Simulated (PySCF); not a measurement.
C7H7F.
Bonds: C1–C2, C2–C3 (aromatic), C3–C4 (aromatic), C4–C5 (aromatic), C5–C6 (aromatic), C6–F7, C6–C8 (aromatic), C2–C8 (aromatic). Hydrogens: H9, H10, H11 on C1; H12 on C3; H13 on C4; H14 on C5; H15 on C8.

Computed by this run: PBE0-D3(BJ)/def2-TZVP geometry optimisation, gas phase in PySCF 2.14.0; density fitting, grid level 2; the optimiser is geomeTRIC in internal coordinates, started from a GFN2-xTB structure with every atom displaced at random (about 0.01 Å).

Step 1: E = -10082.6898 eV
```
atom  x, y, z in Å  |  force x, y, z in eV/Å
C1      2.2028   -0.0168   -0.2990    0.068  -0.301  -0.154
C2      0.7147   -0.0198   -0.1310    0.008   0.057  -0.098
C3      0.0393   -1.1895    0.1888   -0.546  -0.156  -0.069
C4     -1.3444   -1.1886    0.3843    0.888   0.347   0.367
C5     -2.0612   -0.0066    0.3000   -0.209  -0.181  -0.231
C6     -1.3821    1.1392   -0.0615    0.023   0.018   0.166
F7     -2.0661    2.2858   -0.1677    0.007   0.048  -0.019
C8     -0.0168    1.1567   -0.2641    0.148   0.188   0.173
H9      2.5346   -0.9054   -0.8587   -0.070   0.253   0.156
H10     2.6999   -0.0426    0.6742    0.036   0.017   0.010
H11     2.5463    0.8693   -0.8321    0.010   0.027   0.002
H12     0.5847   -2.1220    0.2874    0.039   0.032   0.004
H13    -1.8095   -2.0931    0.7306   -0.320  -0.273  -0.112
H14    -3.1285    0.0235    0.4892    0.057   0.060  -0.038
H15     0.4879    2.1045   -0.4417   -0.139  -0.136  -0.157
```

Step 2: E = -10082.7234 eV
```
atom  x, y, z in Å  |  force x, y, z in eV/Å
C1      2.2044   -0.0171   -0.3053   -0.008  -0.087  -0.041
C2      0.7177   -0.0221   -0.1140    0.020   0.088  -0.015
C3      0.0421   -1.1933    0.2130   -0.247   0.039  -0.010
C4     -1.3326   -1.1790    0.4193    0.187  -0.183   0.081
C5     -2.0641   -0.0087    0.2992    0.014   0.056  -0.038
C6     -1.3784    1.1434   -0.0314    0.006  -0.031  -0.034
F7     -2.0561    2.2916   -0.1656   -0.020  -0.003   0.025
C8     -0.0135    1.1568   -0.2358    0.099   0.007   0.065
H9      2.5312   -0.8958   -0.8684   -0.014   0.040   0.028
H10     2.7208   -0.0406    0.6586   -0.001   0.014   0.004
H11     2.5363    0.8726   -0.8410   -0.001   0.012   0.006
H12     0.5876   -2.1267    0.2994    0.015   0.022   0.025
H13    -1.8344   -2.1002    0.6960   -0.036   0.035  -0.064
H14    -3.1363    0.0187    0.4458    0.009   0.007   0.017
H15     0.4772    2.0947   -0.4709   -0.025  -0.018  -0.048
```

Task: Estimate the geometry and energy of step 3. (The exact step hangs on the optimiser's Hessian estimate; all steps are aligned on step 2, rigid shifts and turns removed.)

Result: E = -10082.7212 eV, largest force 0.286 eV/Å
```
atom  x, y, z in Å  |  force x, y, z in eV/Å
C1      2.2022   -0.0214   -0.3051   -0.007   0.004   0.012
C2      0.7167   -0.0121   -0.1101   -0.027   0.036   0.011
C3      0.0343   -1.1809    0.2195    0.102  -0.245   0.027
C4     -1.3355   -1.1933    0.4276    0.127   0.229  -0.115
C5     -2.0518   -0.0132    0.2998   -0.164   0.008   0.041
C6     -1.3697    1.1427   -0.0250   -0.069  -0.035  -0.004
F7     -2.0642    2.2820   -0.1509    0.007   0.037  -0.003
C8     -0.0054    1.1702   -0.2344   -0.052  -0.107   0.026
H9      2.5216   -0.9019   -0.8641    0.008  -0.029  -0.016
H10     2.7206   -0.0429    0.6581   -0.002   0.007   0.000
H11     2.5392    0.8653   -0.8434   -0.002   0.001   0.003
H12     0.5902   -2.1074    0.3087    0.046  -0.014   0.006
H13    -1.8488   -2.1177    0.6728    0.051   0.071  -0.004
H14    -3.1239    0.0209    0.4419   -0.029   0.028   0.010
H15     0.4763    2.1043   -0.4967    0.010   0.011   0.005
```

The energy changes by +0.0022 eV. The first-order estimate −F·Δx gives -0.0107 eV and the mean of the old and new forces, exact on a quadratic surface, +0.0022 eV. The step makes an angle of 68° with the force vector and moves no atom by more than 0.032 Å. The energy falls at the start of this step and ends higher, so the step passed the lowest point of its straight line.

What follows is the cost of the whole optimisation. Time: 2.5 min wall, 5.9 min CPU; peak memory 1.8 GiB. Hardware: Intel Xeon 6975P-C, 2 threads, shared host.
